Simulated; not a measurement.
Reactions of `C=C[Si](O)(O)O[SiH3]`.

Isolated molecules relaxed with PBE0-D4/def2-TZVP; ΔE leaves out vibrations. CCSD(T)/CBS adds triple-zeta CCSD(T) − MP2 to the extrapolated MP2 energy (def2 sets, frozen cores). This one scheme is used for every species, atoms too. Functionals use def2-TZVPP. No spin–orbit coupling; open shells (•) take unrestricted orbitals. Spin–orbit coupling would lower the free atoms: a little for C, O, Si. Bonds to Ge are less sure, by a few kJ/mol each and by 10 to 20 or more in all where they break to atoms, as the def2 sets lack core-valence functions. Scalar relativity is left out up to krypton. Each species was taken in one conformer, which may not be the lowest.

```json
{"reaction": "`C=C[Si](O)(O)O[SiH3]` → 2 C• + 8 H• + 3 O• + 2 Si•", "CCSD(T)/CBS(def2) (kcal/mol)": "1444.0"}
{"reaction": "`C=C[Si](O)(O)O[SiH3]` → `C=C[Si](O)(O)O` + `[SiH2]`", "CCSD(T)/CBS(def2) (kcal/mol)": "81.0"}
{"reaction": "`C=C[Si](O)(O)O[SiH3]` + `[Cl][GeH]([Cl])[Cl]` → `[SiH3][Ge]([Cl])([Cl])[Cl]` + `C=C[Si](O)(O)O`", "CCSD(T)/CBS(def2) (kcal/mol)": "?"}
{"reaction": "`C=C[Si](O)(O)O[SiH3]` + `O[SiH](O)S` → `O[SiH](O)S[SiH3]` + `C=C[Si](O)(O)O`", "CCSD(T)/CBS(def2) (kcal/mol)": "9.2"}
{"reaction": "`C=C[Si](O)(O)O[SiH3]` + SiH₄ → `O[Si](O)([SiH3])O[SiH3]` + `C=C`", "CCSD(T)/CBS(def2) (kcal/mol)": "4.5"}
{"reaction": "`C=C[Si](O)(O)O[SiH3]` + HCl → `C=C[Si](O)(Cl)O[SiH3]` + H₂O", "CCSD(T)/CBS(def2) (kcal/mol)": "?"}
{"reaction": "`C=C[Si](O)(O)O[SiH3]` + `C[SiH2]O` → `C[SiH2]O[SiH3]` + `C=C[Si](O)(O)O`", "CCSD(T)/CBS(def2) (kcal/mol)": "-0.8"}
{"reaction": "`C=C[Si](O)(O)O[SiH3]` + NH₃ → `C=C[Si](N)(O)O` + `O[SiH3]`", "CCSD(T)/CBS(def2) (kcal/mol)": "16.6"}
{"reaction": "`C=C[Si](O)(O)O[SiH3]` + CH₃OH → `CO[Si](O)(O)O[SiH3]` + `C=C`", "CCSD(T)/CBS(def2) (kcal/mol)": "?"}
{"reaction": "`C=C[Si](O)(O)O[SiH3]` + H₂S → `C=C[Si](O)(O)S` + `O[SiH3]`", "CCSD(T)/CBS(def2) (kcal/mol)": "16.7"}
```

(1) Fill in the missing values. (An estimate is asked.)

Largest T1 diagnostic: 0.014, for `[SiH2]`.

## Answers

(1) The program gave: `C=C[Si](O)(O)O[SiH3]` + `[Cl][GeH]([Cl])[Cl]` → `[SiH3][Ge]([Cl])([Cl])[Cl]` + `C=C[Si](O)(O)O`: +17.5 kcal/mol; `C=C[Si](O)(O)O[SiH3]` + HCl → `C=C[Si](O)(Cl)O[SiH3]` + H₂O: 0.0 kcal/mol; `C=C[Si](O)(O)O[SiH3]` + CH₃OH → `CO[Si](O)(O)O[SiH3]` + `C=C`: -27.2 kcal/mol.

Wall times of runs on species here (2 to 15 atoms): PBE0-D4/def2-TZVPP single point (22 runs), 0.2 to 7 s each on 2 to 4 threads, plus one NVIDIA H100 GPU for 6 of the runs; CCSD(T)/def2-TZVPP single point (22 runs), 0.25 s to 6.3 min each on 2 to 4 threads, plus one NVIDIA H100 GPU for 7 of the runs; PBE0-D4/def2-TZVP vibrational analysis (16 runs), 0.8 s to 6.1 min each on 2 to 4 threads; PBE0-D4/def2-TZVP relaxation (22 runs), 0.6 s to 3 min each on 2 to 4 threads, plus one NVIDIA H100 GPU for 6 of the runs. They ran on AMD EPYC 7R13 or Arm Neoverse V1 (where recorded). Some hosts and some GPUs were shared, and the program was a development build.
